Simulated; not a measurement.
Gas-phase electronic energies from the program, PBE0-D4/def2-TZVP geometries. CCSD(T)/CBS adds triple-zeta CCSD(T) − MP2 to the extrapolated MP2 energy (def2 sets, frozen cores). This one scheme is used for every species. DFT in def2-TZVPP. B3LYP here is the variant with VWN-RPA as its local correlation; programs differ in this. Elements past krypton have def2 core potentials. For Hf outer-core shells are correlated without core-valence functions, which leaves a few kJ/mol of doubt a bond. Each species was taken in one conformer, which may not be the lowest.

`[F][Hf]([F])([Cl])[c]1ccccc1` + H–F → `[F][Hf]([F])([F])[Cl]` + `c1ccccc1`  (ligand exchange at the Hf–C bond)

```json
{"level": "B3LYP-D4", "ΔE (kJ/mol)": "-217.5"}
{"level": "ωB97X-V", "ΔE (kJ/mol)": "-223.3"}
{"level": "CCSD(T)/def2-TZVPP", "ΔE (kJ/mol)": "-202.0"}
{"level": "MP2/def2-QZVPP", "ΔE (kJ/mol)": "-199.0"}
```

Q: What does CCSD(T)/CBS give? (Estimate.)

A: the program gave: -204.3 kJ/mol. The listed levels differ from it by -13.2, -19.0, 2.3, 5.3 kJ/mol.

Largest T1 diagnostic among the species: 0.016.

The D4 term adds +13.0 kJ/mol with B3LYP and +7.9 kJ/mol with PBE0; it sums over pairs of atoms, weighted by their polarisabilities, and B3LYP, whose exchange is more repulsive, gets the larger term. At CCSD(T), def2-SVP lies −10.6 kJ/mol from the extrapolated value and def2-TZVPP +2.3 kJ/mol. In def2-TZVPP, CCSD(T) changes the Hartree–Fock value by +34.0 kJ/mol (the triples alone add +5.3 kJ/mol) and MP2 changes it by +39.2 kJ/mol.

CCSD(T)/CBS has its own doubt, a few kJ/mol and more with outer-core shells, so smaller differences from it don't rank the levels.

Wall-clock times of runs on species here (2 to 15 atoms): CCSD(T)/def2-QZVPP single point, 0.75 s on 2 threads; CCSD(T)/def2-TZVPP single point (4 runs), 0.25 s to 3.4 min each on 2 to 4 threads, plus one NVIDIA H100 GPU for one of the runs. They ran on Arm Neoverse V1 or Arm Neoverse V2 (where recorded). Some hosts and some GPUs were shared, so the times are rough. The program was a development build.
